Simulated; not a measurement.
Values are calculated unless marked as measured or tabulated.
Trend from Hf2+ to Rn2+: ionisation energy by Delta-SCF between NIST ground configurations, and size. Level of theory: Dirac Kohn-Sham, PBE, spin-unpolarised, spherical densities, point nucleus; open shells fill j = l - 1/2 first (a radial shooting solver on a logarithmic mesh with Libxc functionals).

species       configuration  IE (eV)  NIST (eV)       kind   -e(HOMO) (eV)  outermost  <r> outermost (bohr)
Hf2+          [Xe] 4f14 5d2   22.056      22.55     theory  16.900 (5d3/2)      5d3/2                  2.09
Ta2+          [Xe] 4f14 5d3   23.864         23     theory  18.506 (5d3/2)      5d3/2                  1.96
W2+           [Xe] 4f14 5d4   25.644       26.0  semi-emp.  20.077 (5d3/2)      5d3/2                  1.86
Re2+          [Xe] 4f14 5d5   26.426         27     theory  20.773 (5d5/2)      5d5/2                  1.82
Os2+          [Xe] 4f14 5d6   28.124         25     theory  22.262 (5d5/2)      5d5/2                  1.73
Ir2+          [Xe] 4f14 5d7   29.797         28     theory  23.726 (5d5/2)      5d5/2                  1.65
Pt2+          [Xe] 4f14 5d8   31.448         29     theory  25.171 (5d5/2)      5d5/2                  1.58
Au2+          [Xe] 4f14 5d9   33.082         30     theory  26.602 (5d5/2)      5d5/2                  1.52
Hg2+         [Xe] 4f14 5d10   34.703      34.49       exp.  28.022 (5d5/2)      5d5/2                  1.47
Tl2+     [Xe] 4f14 5d10 6s1   30.141     29.852       exp.  25.367 (6s1/2)      6s1/2                  2.27
Pb2+                   [Hg]   32.407     31.937       exp.  27.432 (6s1/2)      6s1/2                  2.18
Bi2+               [Hg] 6p1   25.360     25.571       exp.  20.893 (6p1/2)      6p1/2                  2.44
Po2+               [Hg] 6p2   27.574         27  semi-emp.  22.899 (6p1/2)      6p1/2                  2.32
At2+               [Hg] 6p3   26.069      26.58  semi-emp.  21.637 (6p3/2)      6p3/2                  2.44
Rn2+               [Hg] 6p4   28.110         29  semi-emp.  23.482 (6p3/2)      6p3/2                  2.33

Reference values: NIST Atomic Spectra Database (exp. = measured, semi-emp. = semi-empirical, theory = theoretical value adopted there). Spin polarisation and multiplet splitting are left out, so open shells lie too high by an amount that depends on their filling.

Beside tabulated values, note that spin-unpolarised runs miss the spin-polarisation part of the exchange energy of open shells.

Timing: 30 timed runs behind this took 0.23 to 0.26 s of wall time each (median 0.24 s), on one thread (processor not recorded).
